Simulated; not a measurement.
`OBC(F)S` + `[NH2][GaH2]` → `OB[NH][GaH2]` + `FCS`  (ligand exchange at a B–C bond)

Isolated molecules relaxed with PBE0-D4/def2-TZVP; ΔE leaves out vibrations. CCSD(T)/CBS is the MP2 limit (def2-TZVPP, def2-QZVPP) plus CCSD(T) − MP2 in def2-TZVPP, frozen cores. Functionals use def2-TZVPP. B3LYP here is the variant with VWN-RPA as its local correlation; programs differ in this. HSE06 is defined as in plane-wave codes. For Ga outer-core shells are correlated without core-valence functions, which leaves a few kJ/mol of doubt a bond. Scalar relativity is left out up to krypton. One conformer a species, not always the lowest. Close contacts that the SMILES don't draw, and that count in the energies: Ga···O 2.21 Å in `OB[NH][GaH2]`.

```json
{"level": "LDA (SPW92)", "ΔE (kJ/mol)": "-87.5", "difference from CCSD(T)/CBS": "1.9"}
{"level": "PBE-D4", "ΔE (kJ/mol)": "-80.2", "difference from CCSD(T)/CBS": "9.2"}
{"level": "revPBE-D4", "ΔE (kJ/mol)": "-78.9", "difference from CCSD(T)/CBS": "10.5"}
{"level": "BLYP-D4", "ΔE (kJ/mol)": "-78.3", "difference from CCSD(T)/CBS": "11.1"}
{"level": "r2SCAN-D4", "ΔE (kJ/mol)": "-89.4", "difference from CCSD(T)/CBS": "0.0"}
{"level": "B97M-V", "ΔE (kJ/mol)": "-89.8", "difference from CCSD(T)/CBS": "-0.4"}
{"level": "PBE0-D4", "ΔE (kJ/mol)": "-88.9", "difference from CCSD(T)/CBS": "0.5"}
{"level": "B3LYP-D4", "ΔE (kJ/mol)": "-86.0", "difference from CCSD(T)/CBS": "3.4"}
{"level": "r2SCANh-D4", "ΔE (kJ/mol)": "-91.7", "difference from CCSD(T)/CBS": "-2.3"}
{"level": "BHLYP-D4", "ΔE (kJ/mol)": "-95.7", "difference from CCSD(T)/CBS": "-6.3"}
{"level": "CAM-B3LYP-D4", "ΔE (kJ/mol)": "-88.8", "difference from CCSD(T)/CBS": "0.6"}
{"level": "ωB97X-V", "ΔE (kJ/mol)": "-89.0", "difference from CCSD(T)/CBS": "0.4"}
{"level": "ωB97M-V", "ΔE (kJ/mol)": "-90.3", "difference from CCSD(T)/CBS": "-0.9"}
{"level": "B2PLYP", "ΔE (kJ/mol)": "-89.3", "difference from CCSD(T)/CBS": "0.1"}
{"level": "PBE-QIDH", "ΔE (kJ/mol)": "-96.5", "difference from CCSD(T)/CBS": "-7.1"}
{"level": "PBE", "ΔE (kJ/mol)": "-79.5", "difference from CCSD(T)/CBS": "9.9"}
{"level": "revPBE", "ΔE (kJ/mol)": "-76.6", "difference from CCSD(T)/CBS": "12.8"}
{"level": "r2SCAN", "ΔE (kJ/mol)": "-89.4", "difference from CCSD(T)/CBS": "0.0"}
{"level": "PBE0", "ΔE (kJ/mol)": "-88.5", "difference from CCSD(T)/CBS": "0.9"}
{"level": "B3LYP", "ΔE (kJ/mol)": "-84.8", "difference from CCSD(T)/CBS": "4.6"}
{"level": "r2SCANh", "ΔE (kJ/mol)": "-91.7", "difference from CCSD(T)/CBS": "-2.3"}
{"level": "r2SCAN0", "ΔE (kJ/mol)": "-95.0", "difference from CCSD(T)/CBS": "-5.6"}
{"level": "HSE06", "ΔE (kJ/mol)": "-88.5", "difference from CCSD(T)/CBS": "0.9"}
{"level": "BHLYP", "ΔE (kJ/mol)": "-94.1", "difference from CCSD(T)/CBS": "-4.7"}
{"level": "CAM-B3LYP", "ΔE (kJ/mol)": "-88.3", "difference from CCSD(T)/CBS": "1.1"}
{"level": "LC-ωPBE", "ΔE (kJ/mol)": "-89.5", "difference from CCSD(T)/CBS": "-0.1"}
{"level": "RPA@PBE/def2-TZVPP", "ΔE (kJ/mol)": "-92.0", "difference from CCSD(T)/CBS": "-2.6"}
{"level": "HF/def2-SVP", "ΔE (kJ/mol)": "-105.7", "difference from CCSD(T)/CBS": "-16.3"}
{"level": "MP2/def2-SVP", "ΔE (kJ/mol)": "-99.0", "difference from CCSD(T)/CBS": "-9.6"}
{"level": "CCSD/def2-SVP", "ΔE (kJ/mol)": "-96.8", "difference from CCSD(T)/CBS": "-7.4"}
{"level": "CCSD(T)/def2-SVP", "ΔE (kJ/mol)": "-95.8", "difference from CCSD(T)/CBS": "-6.4"}
{"level": "HF/def2-TZVPP", "ΔE (kJ/mol)": "-101.4", "difference from CCSD(T)/CBS": "-12.0"}
{"level": "MP2/def2-TZVPP", "ΔE (kJ/mol)": "-96.9", "difference from CCSD(T)/CBS": "-7.5"}
{"level": "SCS-MP2/def2-TZVPP", "ΔE (kJ/mol)": "-96.9", "difference from CCSD(T)/CBS": "-7.5"}
{"level": "CCSD(T)/def2-TZVPP", "ΔE (kJ/mol)": "-94.8", "difference from CCSD(T)/CBS": "-5.4"}
{"level": "MP2/def2-QZVPP", "ΔE (kJ/mol)": "-93.5", "difference from CCSD(T)/CBS": "-4.1"}
{"level": "SCS-MP2/def2-QZVPP", "ΔE (kJ/mol)": "-93.8", "difference from CCSD(T)/CBS": "-4.4"}
{"level": "HF/CBS(def2)", "ΔE (kJ/mol)": "-100.7", "difference from CCSD(T)/CBS": "-11.3"}
{"level": "MP2/CBS(def2)", "ΔE (kJ/mol)": "-91.5", "difference from CCSD(T)/CBS": "-2.1"}
{"level": "CCSD/CBS(def2)", "ΔE (kJ/mol)": "-90.3", "difference from CCSD(T)/CBS": "-0.9"}
{"level": "CCSD(T)/CBS", "ΔE (kJ/mol)": "-89.4", "difference from CCSD(T)/CBS": "0"}
```

Largest T1 diagnostic among the species: 0.014.

At CCSD(T), def2-SVP lies −6.4 kJ/mol from the extrapolated value and def2-TZVPP −5.4 kJ/mol. From BLYP to BHLYP (50 % exact exchange), in def2-TZVPP and without D4, ΔE moves by −17.5 kJ/mol.

CCSD(T)/CBS has its own doubt, a few kJ/mol and more with outer-core shells, so smaller differences from it don't rank the levels.

Wall-clock times of runs on species here (6 to 9 atoms): revPBE-D4/def2-TZVPP single point (4 runs), 0.35 to 2.8 s each; PBE0-D4/def2-TZVPP single point (4 runs), 0.45 to 4 s each; CCSD(T)/def2-SVP single point (4 runs), 0.5 to 6.5 s each; wB97X-V/def2-TZVPP single point (4 runs), 1 to 10 s each; PBE0-D4/def2-TZVP relaxation (4 runs), 2.3 to 38 s each; PBE0-D4/def2-TZVP vibrational analysis (4 runs), 11 s to 2.6 min each. They ran on 2 to 4 threads of various AMD EPYC and Arm Neoverse processors. The hosts were shared with other jobs. The program was a development build.
